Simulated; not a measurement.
Reactions of C₂H₇BSSi, SMILES `BSC(=C)[SiH3]`.

Computed with an electronic-structure code on PBE0-D4/def2-TZVP structures; ΔE is electronic, products minus reactants. CCSD(T)/CBS is the MP2 limit (def2-TZVPP, def2-QZVPP) plus CCSD(T) − MP2 in def2-TZVPP, frozen cores. This one scheme is used for every species. Functionals use def2-TZVPP. B3LYP here is the variant with VWN-RPA as its local correlation; programs differ in this. def2 core potentials past Kr. For I, Sb, Te outer-core shells are correlated without core-valence functions, which leaves a few kJ/mol of doubt a bond. Each species was taken in one conformer, which may not be the lowest.

```
                                                                          reaction  CCSD(T)/CBS(def2) (kJ/mol)
                   `BSC(=C)[SiH3]` + `C#C[SiH2]O` → `BO[SiH2]C#C` + `C=C([SiH3])S`                         -28
                           `BSC(=C)[SiH3]` + `OC[TeH]` → `[SiH3]OC[TeH]` + `BSC=C`                         -83
                                      `BSC(=C)[SiH3]` + HI → `BI` + `C=C([SiH3])S`                          33
              `BSC(=C)[SiH3]` + `C[NH][AlH][OH]` → `C[NH][AlH][O][SiH3]` + `BSC=C`                           ?
    `BSC(=C)[SiH3]` + `[CH3][SbH][CH3]` → `[BH2][Sb]([CH3])[CH3]` + `C=C([SiH3])S`                           ?
                               `BSC(=C)[SiH3]` + `C#CS` → `BSC#C` + `C=C([SiH3])S`                           ?
`BSC(=C)[SiH3]` + `[CH3][Al]([OH])[SiH3]` → `[CH3][Al]([SiH3])[O][SiH3]` + `BSC=C`                        -106
              `BSC(=C)[SiH3]` + `[OH][AlH][OH]` → `B[O][AlH][OH]` + `C=C([SiH3])S`                         -33
        `BSC(=C)[SiH3]` + `N[SiH](F)CF` → `B[C@@H](F)[Si@@H](N)F` + `C=C([SiH3])S`                          88
                 `BSC(=C)[SiH3]` + `O[SiH](Cl)Cl` → `[SiH3]O[SiH](Cl)Cl` + `BSC=C`                        -102
```

(1) Fill in the missing values. (Estimate.)

Largest T1 diagnostic: 0.014, for `BSC(=C)[SiH3]`.

## Answers

(1) Computed: `BSC(=C)[SiH3]` + `C[NH][AlH][OH]` → `C[NH][AlH][O][SiH3]` + `BSC=C`: -111.0 kJ/mol; `BSC(=C)[SiH3]` + `[CH3][SbH][CH3]` → `[BH2][Sb]([CH3])[CH3]` + `C=C([SiH3])S`: +102.2 kJ/mol; `BSC(=C)[SiH3]` + `C#CS` → `BSC#C` + `C=C([SiH3])S`: +46.2 kJ/mol.

Wall-clock times of runs on species here (2 to 14 atoms): PBE0-D4/def2-TZVPP single point (23 runs), 0.35 to 8.5 s each on 2 to 4 threads; CCSD(T)/def2-QZVPP single point (5 runs), 2.6 s to 2.2 min each on 2 to 4 threads, plus one NVIDIA H100 GPU for one of the runs; PBE0-D4/def2-TZVP relaxation (23 runs), 2 s to 3.7 min each on 2 to 4 threads; PBE0-D4/def2-TZVP vibrational analysis (18 runs), 3.6 s to 3.5 min each on 2 to 4 threads. They ran on various AMD EPYC, Arm Neoverse and Intel Xeon processors (where recorded). Some hosts and some GPUs were shared, and the program was a development build.
